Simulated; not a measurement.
Results of a calculation; reference values are marked as such.
The rutherfordium ion Rf3+, configuration [Rn] 5f14 7s1.

Level of theory: non-relativistic Kohn-Sham, LB94 model potential, spin-polarised, spherical densities, point nucleus; open shells are filled with parallel spins first (spin-orbit coupling, left out, can overturn this in heavy ions); relativity is left out, which matters for an element this heavy (a radial shooting solver on a logarithmic mesh with Libxc functionals).

Energy parts (eV):
part                   energy
kinetic             935829.19
electron-nucleus  -2216704.67
Hartree             360939.81
(The LB94 potential has no energy functional, so no total or exchange-correlation energy is given.)

Orbitals (lengths in bohr, moments of r in powers of bohr):
| orbital | occ. | eigenvalue (eV) | <1/r> | <r^2> |
|---|---|---|---|---|
| 1s up | 1 | -129882.0 | 103.5 | 0.0002815 |
| 1s down | 1 | -129882.0 | 103.5 | 0.0002815 |
| 2s up | 1 | -23136.32 | 24.67 | 0.004280 |
| 2s down | 1 | -23136.31 | 24.67 | 0.004280 |
| 2p up | 3 | -22487.97 | 24.74 | 0.003130 |
| 2p down | 3 | -22487.96 | 24.74 | 0.003130 |
| 3s up | 1 | -6099.490 | 9.824 | 0.02529 |
| 3s down | 1 | -6099.479 | 9.824 | 0.02529 |
| 3p up | 3 | -5770.833 | 9.802 | 0.02292 |
| 3p down | 3 | -5770.822 | 9.802 | 0.02292 |
| 3d up | 5 | -5154.104 | 9.772 | 0.01714 |
| 3d down | 5 | -5154.095 | 9.772 | 0.01714 |
| 4s up | 1 | -1668.039 | 4.551 | 0.1090 |
| 4s down | 1 | -1668.031 | 4.551 | 0.1090 |
| 4p up | 3 | -1508.879 | 4.486 | 0.1079 |
| 4p down | 3 | -1508.870 | 4.486 | 0.1079 |
| 4d up | 5 | -1209.784 | 4.359 | 0.1038 |
| 4d down | 5 | -1209.776 | 4.359 | 0.1038 |
| 4f up | 7 | -790.0000 | 4.169 | 0.09088 |
| 4f down | 7 | -789.9911 | 4.169 | 0.09088 |
| 5s up | 1 | -396.2602 | 2.193 | 0.4338 |
| 5s down | 1 | -396.2403 | 2.193 | 0.4339 |
| 5p up | 3 | -329.9944 | 2.106 | 0.4634 |
| 5p down | 3 | -329.9782 | 2.106 | 0.4634 |
| 5d up | 5 | -211.2702 | 1.914 | 0.5450 |
| 5d down | 5 | -211.2599 | 1.914 | 0.5450 |
| 5f up | 7 | -66.8729 | 1.493 | 0.9009 |
| 5f down | 7 | -66.8774 | 1.492 | 0.9042 |
| 6s up | 1 | -84.6436 | 0.9399 | 2.107 |
| 6s down | 1 | -84.7497 | 0.9362 | 2.128 |
| 6p up | 3 | -65.1515 | 0.8458 | 2.566 |
| 6p down | 3 | -65.4208 | 0.8388 | 2.615 |
| 6d up | 0 | -36.1223 | 0.6385 | 4.389 |
| 6d down | 0 | -37.0597 | 0.6227 | 4.591 |
| 7s up | 1 | -28.8244 | 0.4143 | 10.36 |
| 7s down | 0 | -30.6663 | 0.4182 | 10.12 |
| 7p up | 0 | -23.7203 | 0.3620 | 13.46 |
| 7p down | 0 | -25.3813 | 0.3729 | 12.83 |

The highest occupied level is 7s up at -28.824 eV. The configuration is held as typed, so some empty levels lie below it. Spin moment in Bohr magnetons: 1. Summed over all electrons, <r^2> = 55.44 bohr^2, which gives a Langevin (diamagnetic) susceptibility term of -43.9 x 10^-6 cm^3/mol. For comparison, the ionisation energy in NIST's Atomic Spectra Database is 31.87 eV (theoretical). In exact Kohn-Sham theory the highest level is minus the ionisation energy, but local and semilocal functionals leave it too shallow, through self-interaction and a potential that decays too fast; potentials with the right tail come closer.

The calculation behind this needed 0.44 s of wall time on one thread (processor not recorded).
